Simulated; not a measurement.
Polarisability of the bohrium ion Bh2+, [Rn] 5f14 6d4 7s1, at imaginary frequency. Method: scalar-relativistic Kohn-Sham, LDA (Slater exchange, VWN5 correlation), spin-polarised, spherical densities, finite nucleus; open shells are filled with parallel spins first (spin-orbit coupling, left out, can overturn this in heavy ions); Fermi nuclear charge, rms radius 5.97 fm (estimated from 0.836 A^(1/3) + 0.57 fm); computed with a radial shooting solver on a logarithmic mesh with Libxc functionals. Response by self-consistent Sternheimer equations with the Hartree and adiabatic LDA kernel, the relativistic mass of each level held fixed and spin-orbit coupling left out.

| w (hartree) | alpha1(iw) (bohr^3) |
|---|---|
| 0.00266 | 19.39 |
| 0.0143 | 19.37 |
| 0.0360 | 19.27 |
| 0.0697 | 18.95 |
| 0.118 | 18.19 |
| 0.186 | 16.76 |
| 0.280 | 14.55 |
| 0.413 | 11.80 |
| 0.605 | 8.947 |
| 0.892 | 6.364 |
| 1.35 | 4.219 |
| 2.12 | 2.547 |
| 3.59 | 1.334 |
| 6.94 | 0.5408 |
| 17.5 | 0.1254 |

Static values: alpha1 = 19.39 bohr^3 (2.874 angstrom^3; uncoupled 32.69). C6 = 167.6, triple-dipole C9 = 2181 atomic units. One-pole (London) frequency 4 C6 / (3 alpha1^2) = 0.594 hartree, against 0.843 for minus the highest occupied eigenvalue.

Time and hardware: the run behind this took 2.2 s of wall time on one thread (processor not recorded).
